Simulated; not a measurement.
Consider the redistribution: `[O]=[W](=[O])([OH])[F]` + `[Li][N](C)C` → `C[N](C)[W](=[O])(=[O])[F]` + `[Li][OH]`.

Gas-phase electronic energies from the program, PBE0-D4/def2-TZVP geometries. CCSD(T)/CBS is the MP2 limit (def2-TZVPP, def2-QZVPP) plus CCSD(T) − MP2 in def2-TZVPP, frozen cores. DFT in def2-TZVPP. HSE06 is defined as in plane-wave codes. Elements past krypton have def2 core potentials. For Li, W outer-core shells are correlated without core-valence functions, which leaves a few kJ/mol of doubt a bond. One conformer a species, not always the lowest.

(1) Is it downhill or uphill in electronic energy at CCSD(T)/CBS, and by how much? (Estimate.)

(2) What do these levels give: PBE-D4, revPBE-D4, r2SCANh-D4, r2SCAN0-D4, ωB97M-V, revPBE, BLYP, r2SCANh, HSE06, CAM-B3LYP, LC-ωPBE, MP2/def2-SVP? (Estimate.)

Largest T1 diagnostic among the species: 0.023, so the coupled-cluster value is less sure than usual.

Results:

(1) The calculation gave: Downhill: ΔE = -101.5 kJ/mol.

(2) The program gave: PBE-D4 -86.0, revPBE-D4 -83.0, r2SCANh-D4 -86.5, r2SCAN0-D4 -87.4, ωB97M-V -87.7, revPBE -75.6, BLYP -81.1, r2SCANh -84.4, HSE06 -81.6, CAM-B3LYP -86.6, LC-ωPBE -84.5, MP2/def2-SVP -95.2 kJ/mol.

Leaving LDA and LC-ωPBE aside and taking each functional with its dispersion term where it has one, the values, not all of them listed here, spread over 17.7 kJ/mol, from BHLYP-D4 to B97M-V. LDA lies −7.9 kJ/mol from PBE without D4. The D4 term adds −9.3 kJ/mol with B3LYP and −5.5 kJ/mol with PBE0; it sums over pairs of atoms, weighted by their polarisabilities, and B3LYP, whose exchange is more repulsive, gets the larger term.

B3LYP here is the variant with VWN-RPA as its local correlation; programs differ in this.

Wall times of runs on species here (3 to 13 atoms): revPBE-D4/def2-TZVPP single point (4 runs), 0.56 to 9.5 s each on 2 to 4 threads, plus one NVIDIA H100 GPU for one of the runs; PBE0-D4/def2-TZVP vibrational analysis (4 runs), 5.5 s to 2.3 min each on 2 to 4 threads, plus one NVIDIA H100 GPU for one of the runs. They ran on AMD EPYC 7R13 or Arm Neoverse V2 (where recorded). Some hosts and some GPUs were shared with other jobs. The program was a development build.
